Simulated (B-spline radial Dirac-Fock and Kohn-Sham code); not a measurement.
## Photoemission from No at 15000 eV, detector at θ = 54.7°, φ = 0°

System: the No atom in the configuration [Rn] 5f14 7s2. These are calculated numbers from a radial atomic solver; the model is Dirac-Hartree-Slater photoionisation with a Latter tail; cross sections with all multipoles, angular parameters from the dipole term and its interference with E2. Thresholds are orbital energies of the model. For linearly polarised light dσ/dΩ = σ/(4π) [1 + β P₂(cos θ) + (δ + γ cos²θ) sin θ cos φ], with θ from the polarisation vector and φ the angle between the beam and the projection of the electron momentum on the plane normal to the polarisation. The dipole factor is 1 + βP₂ and the non-dipole term is the rest of the bracket. Open shells are filled statistically over j.

| subshell | threshold (eV) | σ (kb) | β | γ | δ | dipole factor | non-dipole term | dσ/dΩ (kb/sr) |
| --- | --- | --- | --- | --- | --- | --- | --- | --- |
| 3s | 7650.2 | 2.92 | 1.69 | 0.38 | -0.014 | 1.001 | +0.091 | 0.254 |
| 3p1/2 | 7241.5 | 4.44 | 1.57 | 0.07 | -0.007 | 1.001 | +0.015 | 0.359 |
| 3p3/2 | 5689.0 | 7.86 | 1.68 | 0.18 | 0.050 | 1.001 | +0.090 | 0.683 |
| 3d3/2 | 5036.8 | 5.24 | 1.36 | 1.27 | 0.190 | 1.001 | +0.502 | 0.627 |
| 3d5/2 | 4742.1 | 6.30 | 1.21 | 1.43 | 0.199 | 1.001 | +0.553 | 0.779 |
| 4s | 2070.2 | 0.932 | 1.72 | -0.06 | -0.015 | 1.002 | -0.028 | 0.0721 |
| 4p1/2 | 1875.6 | 1.25 | 1.65 | 0.28 | -0.010 | 1.001 | +0.069 | 0.107 |
| 4p3/2 | 1448.2 | 2.10 | 1.77 | 0.46 | 0.046 | 1.002 | +0.164 | 0.195 |
| 4d3/2 | 1138.6 | 1.26 | 1.41 | 1.55 | 0.156 | 1.001 | +0.549 | 0.155 |
| 4d5/2 | 1063.1 | 1.51 | 1.19 | 1.61 | 0.183 | 1.001 | +0.588 | 0.191 |
| 4f5/2 | 653.8 | 0.206 | 0.80 | 2.00 | 0.473 | 1.001 | +0.930 | 0.0317 |
| 4f7/2 | 632.4 | 0.240 | 0.75 | 1.97 | 0.498 | 1.001 | +0.944 | 0.0371 |
| 5s | 482.1 | 0.271 | 1.73 | -0.12 | -0.015 | 1.002 | -0.044 | 0.0206 |
| 5p1/2 | 399.7 | 0.339 | 1.66 | 0.35 | -0.011 | 1.001 | +0.087 | 0.0294 |
| 5p3/2 | 286.4 | 0.545 | 1.79 | 0.54 | 0.044 | 1.002 | +0.182 | 0.0514 |
| 5d3/2 | 164.8 | 0.279 | 1.42 | 1.60 | 0.149 | 1.001 | +0.558 | 0.0346 |
| 5d5/2 | 148.1 | 0.330 | 1.18 | 1.64 | 0.180 | 1.001 | +0.595 | 0.0419 |
| 5f5/2 | 12.96 | 0.0289 | 0.79 | 1.99 | 0.467 | 1.001 | +0.923 | 0.00442 |
| 5f7/2 | 10.40 | 0.0324 | 0.74 | 1.96 | 0.493 | 1.001 | +0.937 | 0.00500 |
| 6s | 68.39 | 0.0548 | 1.73 | -0.13 | -0.015 | 1.002 | -0.048 | 0.00416 |
| 6p1/2 | 43.26 | 0.0573 | 1.67 | 0.37 | -0.011 | 1.001 | +0.091 | 0.00498 |
| 6p3/2 | 25.73 | 0.0761 | 1.79 | 0.55 | 0.044 | 1.002 | +0.186 | 0.00720 |
| 7s | 5.77 | 0.00393 | 1.73 | -0.13 | -0.015 | 1.002 | -0.048 | 0.000298 |
